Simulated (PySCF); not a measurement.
**How methods differ on the excitation energy of Po²⁺**

Po²⁺ [Xe] 4f14 5d10 6s2 6p2 (3P) → Po²⁺ [Xe] 4f14 5d10 6s1 6p3 (5S), as a difference of total energies. Calculation: PySCF 2.14, in x2c-TZVPPall; the spin-free X2C one-electron Hamiltonian (Gaussian nucleus). Correlated levels: valence: [Xe] 4f14 5d10 frozen. The calculations carry no spin-orbit coupling.

```
           method  excitation energy (eV)
              UHF                   7.888
    MP2 (valence)                   8.550
SCS-MP2 (valence)                   8.846
   CCSD (valence)                   8.705
CCSD(T) (valence)                   8.722
```

Task: How much does correlation contribute at CCSD(T) (valence)?

Result: 8.722 − (7.888) = 0.834 eV, measured against UHF.

Spin-orbit coupling is strong in these open shells (close to jj coupling). The scalar numbers leave it out and a first-order estimate fails, so it can dominate the gap to the real levels.
